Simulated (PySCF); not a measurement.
**AtC⁻ at UHF**

Level: UHF. PySCF, scalar-relativistic core potentials, basis sets At aug-cc-pVDZ-PP with ECP60, C aug-cc-pVDZ.

* state: ³Σ⁻ (triplet), unpaired electrons π ↑↑
* bond length: 2.660 Å
* harmonic wavenumber: 196 cm⁻¹
* force constant: 0.256 mdyn/Å
* rotational constant Be: 0.2099 cm⁻¹
* anharmonicity ωexe: 4.15 cm⁻¹
* vibration–rotation constant αe: 0.00467 cm⁻¹
* bond order (Mayer): 0.49
* dipole moment (positive dipole points towards C; it is taken about the centre of mass and depends on that origin): -3.08 D

Spin–orbit coupling is left out, which matters for elements this heavy, above all for dissociation energies. Hartree–Fock leaves out correlation, which carries a large part of most bond energies and some tenths to 1 eV of ionisation energies. The state is the lowest determinant that a PBE0 search found; another state may lie lower at other levels.
